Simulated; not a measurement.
Input (RI-MP2/aug-cc-pV(T+d)Z):
A basis named .json is the Basis Set Exchange file of that set.

Input:
```yaml
crystal:
  periodic: [false, false, false]
  atoms:
    - {symbol: C, position_ang: [0.55798013, -0.80249177, 0.02841444]}
    - {symbol: C, position_ang: [-0.70200109, -0.40341838, 0.06593373]}
    - {symbol: F, position_ang: [-1.74277738, -1.28535688, 0.18411089]}
    - {symbol: F, position_ang: [-1.29708299, 0.83279059, 0.00825950]}
    - {symbol: Cl, position_ang: [1.66016877, 0.66520926, -0.13514250]}
basis:
  gaussian:
    orbitals: aug-cc-pV_T+d_Z.json
    fitting: {mean_field: def2-universal-jkfit, correlation: aug-cc-pVTZ-RIFIT.json}
total_charge: -1
magnetization: {spin_polarized: false}
correlation: {method: mp2, electrons: outside_noble_gas}
```

Output:

```
Functional definition: HF
integrals: 0.24 GiB planned
432 factors; integrals over basis functions are off by at most 1.4e0 eV
mean field: 0.68 GiB planned
mean field evaluation 1: about -19974.5066 eV, gradient 3.5e1 eV
mean field evaluation 2: about -19976.7159 eV, gradient 2.2e1 eV
mean field evaluation 4: about -19977.7383 eV, gradient 1.7e0 eV
mean field evaluation 8: about -19977.7558 eV, gradient 1.4e-6 eV
mean field -19977.75582243 eV, -734.1689850650 hartree, gradient 1.4e-6 eV, S^2 0.000000; 0 other end points of the search recorded, 0 dependent functions left out
9 core orbitals not correlated
571 factors; their error is unknown
reference -19977.75582243 eV, -734.1689850650 hartree; 15, 15 occupied and 215, 215 virtual orbitals, 571 factors
second order -28.03116444 eV of doubles, -0.00000000 eV of singles
Total energy: -20005.78698687 eV, -735.1991113580 hartree
```

It need not be the lowest isomer of its formula. Whether it binds its extra electron was not tested at this geometry.
